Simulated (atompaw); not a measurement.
What one change does to a pseudopotential (uranium, PAW (atompaw))

atompaw 4.2.0.5 input, output lines left out:

```
U 92
LDA-PW scalarrelativistic loggrid 2001 logderivrange -9 5 351
7 7 6 5 0 0
7 0 1.5
7 1 0
6 2 1.5
5 3 3
0 0 0
c
c
c
c
c
v
v
c
c
c
c
v
v
c
c
v
v
c
v
3
3.00 2.70 2.90 1.95
n
n
n
y
4.1
n
custom polynom vanderbiltortho gaussian
4 0.5 ultrasoft
1.70
2.05
1.95
3.00
1.70
1.55
1.20
1.20
```

Change: all radii scaled by about 0.93 (s 1.58, p 1.82, d 1.58, f 1.12 bohr); local potential ultrasoft scheme with l = 4 at 0.5 Ry, radius 2.70 bohr; augmentation gaussian compensation charge, radius 2.50 bohr; PAW radius 2.78 bohr; waves and projectors: custom polynom vanderbiltortho; core correction smooth core density matched at 1.82 bohr.

Cutoffs: the cutoffs (Ry, on a coarse ladder) from which the occupation-weighted sum of valence levels, in a spherical-Bessel basis at the reference potential, stays within 10 and 1 mRy of its value at 400 Ry; they do not see the model core or the augmentation charge, which bear on the density cutoff.

Q: What does the change do?

A: The potential gets harder (90 Ry and 140 Ry → 100 Ry and 160 Ry); a bound ghost appears in s, which as a rule spoils a file. A smaller radius makes the pseudo-wave follow the all-electron one further in, where it bends more sharply, so more plane waves are needed.

| quantity | base | changed |
| --- | --- | --- |
| cutoff, loose | 90 Ry | 100 Ry |
| cutoff, tight | 140 Ry | 160 Ry |
| loose cutoff by channel (10 mRy a level) | s 18 Ry, p 10 Ry, d 35 Ry, f 70 Ry | s 21 Ry, p 18 Ry, d 40 Ry, f 80 Ry |
| bound ghosts | none | s |
| lowest overlap eigenvalue by channel | s 0.12, p 0.31, d 1.00, f 1.00 | s 0.06, p 0.31, d 1.00, f 1.00 |

 A true bound ghost makes a file unfit for plane-wave use even where its test errors are small: the radial tests pick states by their node count and pass the ghost by. The cutoffs see the waves, projectors and local potential, not the compensation charge or the core.

Of two timed runs behind this, the shorter needed 25 s of wall time and the longer 29 s, on one thread of Intel Xeon Platinum 8259CL. Launch command: `atompaw < U.input > U.log`. The machines were shared with other jobs, which can slow a run.
